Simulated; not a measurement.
Rn IV, configuration [Xe] 4f13 5d10 6s2 6p4 (not the ground configuration).

Calculated with a radial shooting solver on a logarithmic mesh with Libxc functionals: Dirac Kohn-Sham, PBE, spin-unpolarised, spherical densities, finite nucleus; open shells are shared between the two j in proportion to 2j + 1; Fermi nuclear charge, rms radius 5.6915 fm.

Energy parts (eV):
total: -642229.50
kinetic: 760875.73
electron-nucleus: -1632047.59
Hartree: 240420.32
exchange-correlation: -11477.97

Orbitals (lengths in bohr, moments of r in powers of bohr):
\begin{tabular}{lrrr}
orbital & occ. & eigenvalue (eV) & <r^2> \\ \hline
1s1/2 & 2 & -98411.36 & 0.0003154 \\
2s1/2 & 2 & -17952.08 & 0.004699 \\
2p1/2 & 2 & -17283.61 & 0.003278 \\
2p3/2 & 4 & -14533.55 & 0.004453 \\
3s1/2 & 2 & -4448.124 & 0.03039 \\
3p1/2 & 2 & -4142.717 & 0.02747 \\
3p3/2 & 4 & -3520.702 & 0.03370 \\
3d3/2 & 4 & -3021.401 & 0.02553 \\
3d5/2 & 6 & -2891.207 & 0.02721 \\
4s1/2 & 2 & -1101.823 & 0.1429 \\
4p1/2 & 2 & -966.7779 & 0.1437 \\
4p3/2 & 4 & -809.1579 & 0.1728 \\
4d3/2 & 4 & -589.7816 & 0.1756 \\
4d5/2 & 6 & -560.2668 & 0.1852 \\
4f5/2 & 5.57143 & -274.4073 & 0.1879 \\
4f7/2 & 7.42857 & -267.1810 & 0.1930 \\
5s1/2 & 2 & -244.0086 & 0.6466 \\
5p1/2 & 2 & -194.2763 & 0.7173 \\
5p3/2 & 4 & -160.1467 & 0.8685 \\
5d3/2 & 4 & -87.7618 & 1.185 \\
5d5/2 & 6 & -82.9301 & 1.258 \\
6s1/2 & 2 & -53.7754 & 3.330 \\
6p1/2 & 1.33333 & -40.4682 & 4.227 \\
6p3/2 & 2.66667 & -35.1797 & 5.156 \\
\end{tabular}

The highest occupied level is 6p3/2 at -35.180 eV. The density falls to 0.001 e/bohr^3 at r = 3.78 bohr. Summed over all electrons, <r^2> = 50.64 bohr^2, which gives a Langevin (diamagnetic) susceptibility term of -40.1 x 10^-6 cm^3/mol.

The run behind this took 0.23 s of wall time on one thread (processor not recorded).
